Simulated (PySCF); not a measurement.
PySCF job for (1Z,3Z)-1,4-difluorobuta-1,3-diene (C4H4F2), SMILES F/C=C\C=C/F, PBE/def2-TZVP. The structure is a stationary point at PBE0-D3(BJ)/def2-SVP. Other conformers were not sampled.

```python
import numpy as np
from pyscf import gto, scf, dft, lo
from pyscf.data import radii
from pyscf.prop.polarizability import rks as pol

mol = gto.M(
    atom='''
    F     0.50825787   -2.45680652   -0.00000000
    C    -0.61195261   -1.73838185    0.00000000
    C    -0.60221702   -0.40165831    0.00000000
    C     0.60221702    0.40165831   -0.00000000
    C     0.61195261    1.73838185   -0.00000000
    F    -0.50825787    2.45680652    0.00000000
    H    -1.51340268   -2.35641147    0.00000000
    H    -1.57043524    0.10324207   -0.00000001
    H     1.57043524   -0.10324208    0.00000001
    H     1.51340268    2.35641147   -0.00000000
    ''',
    basis='def2-TZVP',
    charge=0,
    spin=0,
    symmetry=True,
    max_memory=1600,
    verbose=4,
)
mf = dft.RKS(mol, xc='pbe').density_fit(auxbasis='def2-universal-jkfit')
mf.grids.level = 3
mf.conv_tol = 1e-10
mf.max_cycle = 100
mf.kernel()
mf.analyze()

# [left out here: the lines that compute and print the populations, bond orders and multipoles]
```

Program output:

```
PySCF version 2.14.0

[INPUT] verbose = 4
[INPUT] num. atoms = 10
[INPUT] num. electrons = 46
[INPUT] charge = 0
[INPUT] spin (= nelec alpha-beta = 2S) = 0
[INPUT] symmetry True subgroup None
[INPUT] Mole.unit = angstrom
[INPUT] Symbol           X                Y                Z      unit          X                Y                Z       unit  Magmom
[INPUT]  1 F      0.508257870000  -2.456806520000   0.000000000000 AA    0.960468174955  -4.642691463846   0.000000000000 Bohr   0.0
[INPUT]  2 C     -0.611952610000  -1.738381850000   0.000000000000 AA   -1.156422834113  -3.285065596415   0.000000000000 Bohr   0.0
[INPUT]  3 C     -0.602217020000  -0.401658310000   0.000000000000 AA   -1.138025235352  -0.759024201556   0.000000000000 Bohr   0.0
[INPUT]  4 C      0.602217020000   0.401658310000   0.000000000000 AA    1.138025235352   0.759024201556   0.000000000000 Bohr   0.0
[INPUT]  5 C      0.611952610000   1.738381850000   0.000000000000 AA    1.156422834113   3.285065596415   0.000000000000 Bohr   0.0
[INPUT]  6 F     -0.508257870000   2.456806520000   0.000000000000 AA   -0.960468174955   4.642691463846   0.000000000000 Bohr   0.0
[INPUT]  7 H     -1.513402680000  -2.356411470000   0.000000000000 AA   -2.859916581383  -4.452972315084   0.000000000000 Bohr   0.0
[INPUT]  8 H     -1.570435240000   0.103242070000  -0.000000010000 AA   -2.967692499966   0.195099236833  -0.000000018897 Bohr   0.0
[INPUT]  9 H      1.570435240000  -0.103242080000   0.000000010000 AA    2.967692499966  -0.195099255730   0.000000018897 Bohr   0.0
[INPUT] 10 H      1.513402680000   2.356411470000   0.000000000000 AA    2.859916581383   4.452972315084   0.000000000000 Bohr   0.0

nuclear repulsion = 212.115501743239
point group symmetry = C2h
symmetry origin: [ 0.00000000e+00 -4.10810014e-10  0.00000000e+00]
symmetry axis x: [1.00000000e+00 1.68819642e-09 1.36506205e-09]
symmetry axis y: [ 1.68819642e-09 -1.00000000e+00  1.30708193e-11]
[...]
MO #181 (Bg #28), energy= 6.71646614943843 occ= 0
MO #182 (Au #28), energy= 6.71668737405222 occ= 0
MO #183 (Bu #64), energy= 6.71916522990247 occ= 0
MO #184 (Ag #64), energy= 6.72833878594169 occ= 0
MO #185 (Bg #29), energy= 6.82279336878263 occ= 0
MO #186 (Au #29), energy= 6.83248849556421 occ= 0
MO #187 (Ag #65), energy= 6.86339995207692 occ= 0
MO #188 (Bu #65), energy= 6.87331461214114 occ= 0
MO #189 (Au #30), energy= 7.0812387752604 occ= 0
MO #190 (Bg #30), energy= 7.08938918390326 occ= 0
MO #191 (Ag #66), energy= 7.2212494362888 occ= 0
MO #192 (Bu #66), energy= 7.23073892623202 occ= 0
MO #193 (Bu #67), energy= 7.30006036174353 occ= 0
MO #194 (Ag #67), energy= 7.34390357161394 occ= 0
MO #195 (Bg #31), energy= 8.1543132600917 occ= 0
MO #196 (Au #31), energy= 8.15923013697011 occ= 0
MO #197 (Ag #68), energy= 8.22294637047731 occ= 0
MO #198 (Bu #68), energy= 8.26176535209247 occ= 0
MO #199 (Au #32), energy= 8.58503615728103 occ= 0
MO #200 (Bg #32), energy= 8.59825779245162 occ= 0
MO #201 (Bu #69), energy= 8.69680430994586 occ= 0
MO #202 (Ag #69), energy= 8.73461213771103 occ= 0
MO #203 (Bu #70), energy= 8.81891546371313 occ= 0
MO #204 (Ag #70), energy= 8.82471193037767 occ= 0
MO #205 (Ag #71), energy= 21.9192908795669 occ= 0
MO #206 (Bu #71), energy= 22.0470049688245 occ= 0
MO #207 (Ag #72), energy= 22.4239084801112 occ= 0
MO #208 (Bu #72), energy= 22.6564273287865 occ= 0
MO #209 (Ag #73), energy= 56.6188062401792 occ= 0
MO #210 (Bu #73), energy= 56.7640897832602 occ= 0
 ** Mulliken pop on meta-lowdin orthogonal AOs  **
 ** Mulliken pop  **
pop of  0 F 1s            1.99995
pop of  0 F 2s            1.82382
pop of  0 F 3s            0.00432
pop of  0 F 4s            0.00060
pop of  0 F 5s            0.00001
pop of  0 F 2px           1.66251
pop of  0 F 2py           1.83577
pop of  0 F 2pz           1.89224
pop of  0 F 3px           0.00244
pop of  0 F 3py           0.00299
pop of  0 F 3pz           0.00173
pop of  0 F 4px           0.00010
pop of  0 F 4py           0.00008
pop of  0 F 4pz           0.00014
pop of  0 F 3dxy          0.00292
pop of  0 F 3dyz          0.00045
pop of  0 F 3dz^2         0.00113
pop of  0 F 3dxz          0.00103
pop of  0 F 3dx2-y2       0.00151
pop of  0 F 4dxy          0.00033
pop of  0 F 4dyz          0.00003
pop of  0 F 4dz^2         0.00014
pop of  0 F 4dxz          0.00008
pop of  0 F 4dx2-y2       0.00015
pop of  0 F 4f-3          0.00015
pop of  0 F 4f-2          0.00004
pop of  0 F 4f-1          0.00003
pop of  0 F 4f+0          0.00003
pop of  0 F 4f+1          0.00006
pop of  0 F 4f+2          0.00001
pop of  0 F 4f+3          0.00006
pop of  1 C 1s            1.99986
pop of  1 C 2s            0.96572
pop of  1 C 3s            0.00661
pop of  1 C 4s            0.00057
pop of  1 C 5s            0.00012
pop of  1 C 2px           0.81769
pop of  1 C 2py           0.98971
pop of  1 C 2pz           1.03656
pop of  1 C 3px           0.01011
pop of  1 C 3py           0.01020
pop of  1 C 3pz           0.00143
pop of  1 C 4px           0.00053
pop of  1 C 4py           0.00088
pop of  1 C 4pz           0.00013
pop of  1 C 3dxy          0.00146
pop of  1 C 3dyz          0.00179
pop of  1 C 3dz^2         0.00166
pop of  1 C 3dxz          0.00241
pop of  1 C 3dx2-y2       0.00404
pop of  1 C 4dxy          0.00083
pop of  1 C 4dyz          0.00003
pop of  1 C 4dz^2         0.00006
pop of  1 C 4dxz          0.00014
pop of  1 C 4dx2-y2       0.00007
pop of  1 C 4f-3          0.00097
pop of  1 C 4f-2          0.00009
pop of  1 C 4f-1          0.00068
pop of  1 C 4f+0          0.00040
pop of  1 C 4f+1          0.00050
pop of  1 C 4f+2          0.00000
pop of  1 C 4f+3          0.00029
pop of  2 C 1s            1.99985
pop of  2 C 2s            0.97344
pop of  2 C 3s            0.00432
pop of  2 C 4s            0.00056
pop of  2 C 5s            0.00009
pop of  2 C 2px           1.07271
pop of  2 C 2py           1.04427
pop of  2 C 2pz           1.05579
pop of  2 C 3px           0.00448
pop of  2 C 3py           0.00635
pop of  2 C 3pz           0.00273
pop of  2 C 4px           0.00061
pop of  2 C 4py           0.00146
pop of  2 C 4pz           0.00009
pop of  2 C 3dxy          0.00080
pop of  2 C 3dyz          0.00096
pop of  2 C 3dz^2         0.00216
pop of  2 C 3dxz          0.00046
pop of  2 C 3dx2-y2       0.00165
pop of  2 C 4dxy          0.00057
pop of  2 C 4dyz          0.00007
pop of  2 C 4dz^2         0.00010
pop of  2 C 4dxz          0.00009
pop of  2 C 4dx2-y2       0.00057
pop of  2 C 4f-3          0.00115
pop of  2 C 4f-2          0.00005
pop of  2 C 4f-1          0.00055
pop of  2 C 4f+0          0.00039
pop of  2 C 4f+1          0.00053
pop of  2 C 4f+2          0.00005
pop of  2 C 4f+3          0.00017
pop of  3 C 1s            1.99985
pop of  3 C 2s            0.97344
pop of  3 C 3s            0.00432
pop of  3 C 4s            0.00056
pop of  3 C 5s            0.00009
pop of  3 C 2px           1.07271
pop of  3 C 2py           1.04427
pop of  3 C 2pz           1.05579
pop of  3 C 3px           0.00448
pop of  3 C 3py           0.00635
pop of  3 C 3pz           0.00273
pop of  3 C 4px           0.00061
pop of  3 C 4py           0.00146
pop of  3 C 4pz           0.00009
pop of  3 C 3dxy          0.00080
pop of  3 C 3dyz          0.00096
pop of  3 C 3dz^2         0.00216
pop of  3 C 3dxz          0.00046
pop of  3 C 3dx2-y2       0.00165
pop of  3 C 4dxy          0.00057
pop of  3 C 4dyz          0.00007
pop of  3 C 4dz^2         0.00010
pop of  3 C 4dxz          0.00009
pop of  3 C 4dx2-y2       0.00057
pop of  3 C 4f-3          0.00115
pop of  3 C 4f-2          0.00005
pop of  3 C 4f-1          0.00055
pop of  3 C 4f+0          0.00039
pop of  3 C 4f+1          0.00053
pop of  3 C 4f+2          0.00005
pop of  3 C 4f+3          0.00017
pop of  4 C 1s            1.99986
pop of  4 C 2s            0.96572
pop of  4 C 3s            0.00661
pop of  4 C 4s            0.00057
pop of  4 C 5s            0.00012
pop of  4 C 2px           0.81769
pop of  4 C 2py           0.98971
pop of  4 C 2pz           1.03656
pop of  4 C 3px           0.01011
pop of  4 C 3py           0.01020
pop of  4 C 3pz           0.00143
pop of  4 C 4px           0.00053
pop of  4 C 4py           0.00088
pop of  4 C 4pz           0.00013
pop of  4 C 3dxy          0.00146
pop of  4 C 3dyz          0.00179
pop of  4 C 3dz^2         0.00166
pop of  4 C 3dxz          0.00241
pop of  4 C 3dx2-y2       0.00404
pop of  4 C 4dxy          0.00083
pop of  4 C 4dyz          0.00003
pop of  4 C 4dz^2         0.00006
pop of  4 C 4dxz          0.00014
pop of  4 C 4dx2-y2       0.00007
pop of  4 C 4f-3          0.00097
pop of  4 C 4f-2          0.00009
pop of  4 C 4f-1          0.00068
pop of  4 C 4f+0          0.00040
pop of  4 C 4f+1          0.00050
pop of  4 C 4f+2          0.00000
pop of  4 C 4f+3          0.00029
pop of  5 F 1s            1.99995
pop of  5 F 2s            1.82382
pop of  5 F 3s            0.00432
pop of  5 F 4s            0.00060
pop of  5 F 5s            0.00001
pop of  5 F 2px           1.66251
pop of  5 F 2py           1.83577
pop of  5 F 2pz           1.89224
pop of  5 F 3px           0.00244
pop of  5 F 3py           0.00299
pop of  5 F 3pz           0.00173
pop of  5 F 4px           0.00010
pop of  5 F 4py           0.00008
pop of  5 F 4pz           0.00014
pop of  5 F 3dxy          0.00292
pop of  5 F 3dyz          0.00045
pop of  5 F 3dz^2         0.00113
pop of  5 F 3dxz          0.00103
pop of  5 F 3dx2-y2       0.00151
pop of  5 F 4dxy          0.00033
pop of  5 F 4dyz          0.00003
pop of  5 F 4dz^2         0.00014
pop of  5 F 4dxz          0.00008
pop of  5 F 4dx2-y2       0.00015
pop of  5 F 4f-3          0.00015
pop of  5 F 4f-2          0.00004
pop of  5 F 4f-1          0.00003
pop of  5 F 4f+0          0.00003
pop of  5 F 4f+1          0.00006
pop of  5 F 4f+2          0.00001
pop of  5 F 4f+3          0.00006
pop of  6 H 1s            0.86411
pop of  6 H 2s            0.00609
pop of  6 H 3s            0.00320
pop of  6 H 2px           0.00067
pop of  6 H 2py           0.00054
pop of  6 H 2pz           0.00029
pop of  7 H 1s            0.84828
pop of  7 H 2s            0.00546
pop of  7 H 3s            0.00287
pop of  7 H 2px           0.00055
pop of  7 H 2py           0.00026
pop of  7 H 2pz           0.00028
pop of  8 H 1s            0.84828
pop of  8 H 2s            0.00546
pop of  8 H 3s            0.00287
pop of  8 H 2px           0.00055
pop of  8 H 2py           0.00026
pop of  8 H 2pz           0.00028
pop of  9 H 1s            0.86411
pop of  9 H 2s            0.00609
pop of  9 H 3s            0.00320
pop of  9 H 2px           0.00067
pop of  9 H 2py           0.00054
pop of  9 H 2pz           0.00029
 [note: PySCF takes these on meta-Lowdin orbitals]
 ** Mulliken atomic charges  **
charge of    0F =     -0.23483
charge of    1C =      0.14448
charge of    2C =     -0.17708
charge of    3C =     -0.17708
charge of    4C =      0.14448
charge of    5F =     -0.23483
charge of    6H =      0.12512
charge of    7H =      0.14231
charge of    8H =      0.14231
charge of    9H =      0.12512
Dipole moment(X, Y, Z, Debye):  0.00000, -0.00000,  0.00000
Mulliken charges [-0.1542  0.0515 -0.1347 -0.1347  0.0515 -0.1542  0.1102  0.1273  0.1273
  0.1102] spin [0. 0. 0. 0. 0. 0. 0. 0. 0. 0.]
lowdin charges [ 0.2018 -0.2938 -0.1964 -0.1964 -0.2938  0.2018  0.1273  0.1612  0.1612
  0.1273] spin [0. 0. 0. 0. 0. 0. 0. 0. 0. 0.]
meta_lowdin charges [-0.2348  0.1445 -0.1771 -0.1771  0.1445 -0.2348  0.1251  0.1423  0.1423
  0.1251] spin [0. 0. 0. 0. 0. 0. 0. 0. 0. 0.]
IAO charges [-0.2462  0.1303 -0.2122 -0.2122  0.1303 -0.2462  0.1546  0.1734  0.1734
  0.1546] spin [0. 0. 0. 0. 0. 0. 0. 0. 0. 0.]
bond order F1-C2: Mayer 1.106, Wiberg (Lowdin) 1.789
bond order F1-C3: Mayer -0.029, Wiberg (Lowdin) 0.183
bond order C2-C3: Mayer 1.766, Wiberg (Lowdin) 1.995
bond order C2-C4: Mayer 0.019, Wiberg (Lowdin) 0.251
bond order C3-C4: Mayer 1.102, Wiberg (Lowdin) 1.325
bond order C2-C5: Mayer 0.108, Wiberg (Lowdin) 0.101
bond order C3-C5: Mayer 0.019, Wiberg (Lowdin) 0.251
bond order C4-C5: Mayer 1.766, Wiberg (Lowdin) 1.995
bond order C4-F6: Mayer -0.029, Wiberg (Lowdin) 0.183
bond order C5-F6: Mayer 1.106, Wiberg (Lowdin) 1.789
bond order C2-H7: Mayer 0.984, Wiberg (Lowdin) 0.873
bond order C3-H7: Mayer -0.034, Wiberg (Lowdin) 0.111
bond order C2-H8: Mayer 0.019, Wiberg (Lowdin) 0.126
bond order C3-H8: Mayer 0.923, Wiberg (Lowdin) 0.802
bond order C4-H9: Mayer 0.923, Wiberg (Lowdin) 0.802
bond order C5-H9: Mayer 0.019, Wiberg (Lowdin) 0.126
bond order C4-H10: Mayer -0.034, Wiberg (Lowdin) 0.111
bond order C5-H10: Mayer 0.984, Wiberg (Lowdin) 0.873
dipole / D [ 0. -0.  0.] traceless quadrupole (Buckingham) / D A [[ 5.1007  7.4431  0.    ]
 [ 7.4431 -1.6896 -0.    ]
 [ 0.     -0.     -3.4111]]
ESP charges [-0.0912 -0.029  -0.1826 -0.1826 -0.029  -0.0912  0.1402  0.1626  0.1626
  0.1402]
Isotropic polarizability 54.6906104825
Polarizability anisotropy 47.4304225792
```

The run converged. Polarizabilities are in bohr³. The printed anisotropy is formed from the diagonal elements alone; it leaves out the xy element (8.97 bohr³ in this frame), so the rotation-invariant anisotropy is larger.
